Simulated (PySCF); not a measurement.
The aim was a calculation of H2P, charge -1, singlet, at a GFN2-xTB geometry with HF/def2-SVPD, IEF-PCM(water) (PySCF).

Input for PySCF:
```python
from pyscf import gto, scf, solvent

mol = gto.Mole()
mol.atom = '''
    P    -0.00149906    0.07431072    0.08210974
    H     0.97078349   -0.55479397   -0.60060040
    H    -0.94829753   -0.55986685   -0.63104570
'''
mol.basis = 'def2-svpd'
mol.charge = -1
mol.verbose = 4
mol.build()

mf = scf.RHF(mol)
mf = mf.PCM()
mf.with_solvent.method = 'IEF-PCM'
mf.with_solvent.eps = 1.78
mf.kernel()
```

It wrote (shortened):

```
PySCF version 2.14.0

[INPUT] verbose = 4
[INPUT] num. atoms = 3
[INPUT] num. electrons = 18
[INPUT] charge = -1
[INPUT] spin (= nelec alpha-beta = 2S) = 0
[INPUT] symmetry False subgroup None
[INPUT] Mole.unit = angstrom
[INPUT] Symbol           X                Y                Z      unit          X                Y                Z       unit  Magmom
[INPUT]  1 P     -0.001499060000   0.074310720000   0.082109740000 AA   -0.002832812844   0.140426908919   0.155164920759 Bohr   0.0
[INPUT]  2 H      0.970783490000  -0.554793970000  -0.600600400000 AA    1.834514922349  -1.048408658860  -1.134970266304 Bohr   0.0
[INPUT]  3 H     -0.948297530000  -0.559866850000  -0.631045700000 AA   -1.792022616302  -1.057995012723  -1.192503545084 Bohr   0.0

nuclear repulsion = 12.0848794339167
number of shells = 18
number of NR pGTOs = 62
number of NR cGTOs = 40
basis = def2-svpd
ecp = {}

******** <class 'pyscf.solvent._attach_solvent.PCMRHF'> ********
method = PCMRHF
initial guess = minao
damping factor = 0
level_shift factor = 0
DIIS = <class 'pyscf.scf.diis.CDIIS'>
diis_start_cycle = 1
diis_space = 8
diis_damp = 0
SCF conv_tol = 1e-09
SCF conv_tol_grad = None
SCF max_cycles = 50
direct_scf = True
direct_scf_tol = 1e-13
******** <class 'pyscf.solvent.pcm.PCM'> (In testing) ********

WARN: PCM is an experimental feature. It is still in testing.
Features and APIs may be changed in the future.

lebedev_order = 29 (302 grids per sphere)
eps = 1.78
frozen = False
Set gradient conv threshold to 3.16228e-05
Initial guess from minao.
PCM E_diel = -0.000109891254839105
Solvent Energy = -0.000109891254839105
init E= -341.537618257451
  HOMO = -0.180995542616907  LUMO = 0.107103037304427  gap/eV = 7.83956
PCM E_diel = -0.0506516943021733
Solvent Energy = -0.0506516943021733
cycle= 1 E= -341.769039334827  delta_E= -0.231  |g|= 0.226  |ddm|= 1.39
  HOMO = -0.0802879092671427  LUMO = 0.24210717165541  gap/eV = 8.77282
PCM E_diel = -0.0481451726267564
Solvent Energy = -0.0481451726267564
cycle= 2 E= -341.792237735937  delta_E= -0.0232  |g|= 0.0751  |ddm|= 0.74
  HOMO = -0.117930089410901  LUMO = 0.235921345947813  gap/eV = 9.62879
PCM E_diel = -0.0484768398662396
Solvent Energy = -0.0484768398662396
cycle= 3 E= -341.794114369642  delta_E= -0.00188  |g|= 0.0165  |ddm|= 0.164
  HOMO = -0.119571634932873  LUMO = 0.235969718820586  gap/eV = 9.67477
PCM E_diel = -0.048471500311723
Solvent Energy = -0.048471500311723
cycle= 4 E= -341.794386699741  delta_E= -0.000272  |g|= 0.00374  |ddm|= 0.0629
  HOMO = -0.119279255163143  LUMO = 0.236033128358983  gap/eV = 9.66854
PCM E_diel = -0.0484866594869979
Solvent Energy = -0.0484866594869979
cycle= 5 E= -341.794404791202  delta_E= -1.81e-05  |g|= 0.000708  |ddm|= 0.0157
  HOMO = -0.119267307186127  LUMO = 0.236053842420345  gap/eV = 9.66878
PCM E_diel = -0.0484928412913818
Solvent Energy = -0.0484928412913818
cycle= 6 E= -341.794405448892  delta_E= -6.58e-07  |g|= 0.000136  |ddm|= 0.00336
  HOMO = -0.119288366508956  LUMO = 0.236049321661023  gap/eV = 9.66923
PCM E_diel = -0.0484931283577933
Solvent Energy = -0.0484931283577933
cycle= 7 E= -341.794405472332  delta_E= -2.34e-08  |g|= 4.7e-05  |ddm|= 0.000569
  HOMO = -0.11929070249105  LUMO = 0.236048948365912  gap/eV = 9.66928
PCM E_diel = -0.0484930622077879
Solvent Energy = -0.0484930622077879
cycle= 8 E= -341.794405475678  delta_E= -3.35e-09  |g|= 7.7e-06  |ddm|= 0.000164
  HOMO = -0.119290983782577  LUMO = 0.236048961477983  gap/eV = 9.66929
PCM E_diel = -0.0484930599624319
Solvent Energy = -0.0484930599624319
cycle= 9 E= -341.794405475757  delta_E= -7.86e-11  |g|= 1.1e-06  |ddm|= 4.02e-05
  HOMO = -0.11929076963983  LUMO = 0.236048989393399  gap/eV = 9.66929
PCM E_diel = -0.0484930637344371
Solvent Energy = -0.0484930637344371
Extra cycle  E= -341.794405475756  delta_E= 7.96e-13  |g|= 4.5e-07  |ddm|= 6.3e-06
converged SCF energy = -341.794405475756
```

Find the mistake and give the fix.

The optical dielectric constant of water was typed for the static one. The run ends without an error, but with the wrong result: -341.79441 Eh against -341.85657 Eh for the correct input (39.01 kcal/mol). Mend: 78.3553.
```diff
 mf.with_solvent.method = 'IEF-PCM'
-mf.with_solvent.eps = 1.78
+mf.with_solvent.eps = 78.3553
 mf.kernel()
```
